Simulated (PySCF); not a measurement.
Input for PySCF:
```python
from pyscf import gto, scf, dft

mol = gto.Mole()
mol.atom = '''
    C    -1.30812215   -1.52127764   -0.54406338
    Si    0.01262226   -0.32473758   -0.06082586
    C     1.73881233   -1.12320320    0.11087430
    Cl   -0.46846581    0.51463813    1.72890142
    Cl    0.13777144    1.13737520   -1.46996919
    H    -1.54162794   -1.73775962   -1.57106094
    H    -1.87363874   -2.07880668    0.18082678
    H     1.73631846   -1.90049328    0.86868372
    H     2.48251296   -0.38326933    0.39586340
    H     2.05738669   -1.57068661   -0.82546441
'''
mol.basis = '3-21g'
mol.spin = 1
mol.verbose = 4
mol.build()

mf = dft.UKS(mol)
mf.xc = 'b3lyp'
mf.kernel()
```

### Question
Give the total energy at the level B3LYP/3-21G (PySCF).

### Answer
-1282.800159 Ha

### Question
What HOMO energy does B3LYP/3-21G give?

### Answer
-7.18 eV

### Question
Give the nuclear repulsion energy at the level B3LYP/3-21G.

### Answer
351.6465 Eh

### Question
Give the <S^2> at the level B3LYP/3-21G.

### Answer
0.753

### Question
Predict the dipole moment from B3LYP/3-21G.

### Answer
3.29 D

These values belong to the state on which the SCF converged, which isn't shown to be the lowest.
